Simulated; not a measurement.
C2H8SSi, SMILES `CSC[SiH3]`. The species carries charge 0 and has multiplicity 1.

```xyz
12

C     1.239    1.793   -0.798
S     0.072    1.176    0.420
C    -0.094   -0.527   -0.122
Si   -1.278   -1.470    0.997
H     1.420    2.844   -0.565
H     0.829    1.721   -1.807
H     2.186    1.252   -0.744
H     0.879   -1.029   -0.103
H    -0.476   -0.565   -1.148
H    -1.387   -2.868    0.501
H    -2.623   -0.840    0.975
H    -0.767   -1.487    2.392
```

(1) What are the harmonic wavenumbers in cm⁻¹ at PBE0-D4/def2-TZVP (finite differences of forces, unscaled)? (Best estimate.)

(2) Is this a minimum?

(3) Give the ideal-gas thermochemistry at 298.15 K and 1 bar (rigid rotor, harmonic oscillator; point group Cs, symmetry number 1).

## Answers

(1) The calculation gave: 45, 127, 148, 191, 258, 521, 554, 729, 741, 810, 822, 920, 942, 948, 969, 978, 1087, 1156, 1344, 1428, 1456, 1473, 2224, 2237, 2241, 3035, 3047, 3089, 3130, 3149.

(2) Yes, all 30 modes are real.

(3) Zero-point energy 238.1 kJ/mol; H(298) − E = 259.2 kJ/mol; entropy 348.0 J/(mol·K), of which translation 165.3, rotation 109.9, vibration 72.9; G(298) − E = 155.4 kJ/mol. Modes under 100 cm⁻¹ are hindered rotations or soft bends, so the harmonic entropy is rough.

Wall-clock times of runs on this molecule (12 atoms): PBE0-D4/def2-TZVP relaxation, 16 s; PBE0-D4/def2-TZVP vibrational analysis, 2.2 min. They ran on 4 threads of Arm Neoverse V2. The hosts were shared with other jobs. The program was a development build.
